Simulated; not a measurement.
Reactions of C2H9GeP, SMILES `[CH3][GeH]([CH3])[PH2]`.

Calculated with an electronic-structure code (gas phase, PBE0-D4/def2-TZVP geometries, no zero-point term in ΔE). CCSD(T)/CBS is the MP2 limit (def2-TZVPP, def2-QZVPP) plus CCSD(T) − MP2 in def2-TZVPP, frozen cores. This one scheme is used for every species. Functionals use def2-TZVPP. For Br, Ge outer-core shells are correlated without core-valence functions, which leaves a few kJ/mol of doubt a bond. Scalar relativity is left out up to krypton. One conformer a species, not always the lowest.

```
                                                                                 reaction  CCSD(T)/CBS(def2) (kJ/mol)
                                 `[CH3][GeH]([CH3])[PH2]` + H₂ → `[CH3][GeH2][CH3]` + PH₃                           9
     `[CH3][GeH]([CH3])[PH2]` + `C[Si](C)(F)S` → `C[Si](C)(F)P` + `[CH3][GeH]([CH3])[SH]`                          16
                           `[CH3][GeH]([CH3])[PH2]` + HBr → `[CH3][GeH]([CH3])[Br]` + PH₃                         -71
         `[CH3][GeH]([CH3])[PH2]` + `C#C[SiH2]S` → `C#C[SiH2]P` + `[CH3][GeH]([CH3])[SH]`                           7
`[CH3][GeH]([CH3])[PH2]` + `O[SiH2][SiH2]Br` → `[CH3][GeH]([CH3])[Br]` + `O[SiH2][SiH2]P`                           1
        `[CH3][GeH]([CH3])[PH2]` + `FC([SiH3])Cl` → `[CH3][GeH]([SiH3])[PH2]` + `CC(F)Cl`                           ?
                           `[CH3][GeH]([CH3])[PH2]` + HCl → `[CH3][GeH]([CH3])[Cl]` + PH₃                           ?
                           `[CH3][GeH]([CH3])[PH2]` + H₂S → `[CH3][GeH]([CH3])[SH]` + PH₃                         -27
                    `[CH3][GeH]([CH3])[PH2]` + `BSCO` → `OCSP` + `[BH2][GeH]([CH3])[CH3]`                         140
                `[CH3][GeH]([CH3])[PH2]` + `N[SiH2]F` → `N[SiH](F)P` + `[CH3][GeH2][CH3]`                           ?
```

(1) Fill in the missing values. (An estimate is asked.)

Largest T1 diagnostic: 0.014, for `BSCO`.

Results:

(1) The calculation gave: `[CH3][GeH]([CH3])[PH2]` + `FC([SiH3])Cl` → `[CH3][GeH]([SiH3])[PH2]` + `CC(F)Cl`: -33.3 kJ/mol; `[CH3][GeH]([CH3])[PH2]` + HCl → `[CH3][GeH]([CH3])[Cl]` + PH₃: -60.5 kJ/mol; `[CH3][GeH]([CH3])[PH2]` + `N[SiH2]F` → `N[SiH](F)P` + `[CH3][GeH2][CH3]`: +7.7 kJ/mol.

Wall times of runs on species here (2 to 13 atoms): PBE0-D4/def2-TZVPP single point (24 runs), 0.05 to 7 s each on 2 to 4 threads; PBE0-D4/def2-TZVP relaxation (24 runs), 0.15 s to 1.8 min each on 2 to 4 threads, plus one NVIDIA H100 GPU for one of the runs; MP2/def2-QZVPP single point (18 runs), 7 to 42 s each on 2 to 4 threads, plus one NVIDIA H100 GPU for one of the runs; PBE0-D4/def2-TZVP vibrational analysis (20 runs), 0.15 s to 4.5 min each on 2 to 4 threads. They ran on various AMD EPYC, Arm Neoverse and Intel Xeon processors (where recorded). Some hosts and some GPUs were shared with other jobs. The program was a development build.
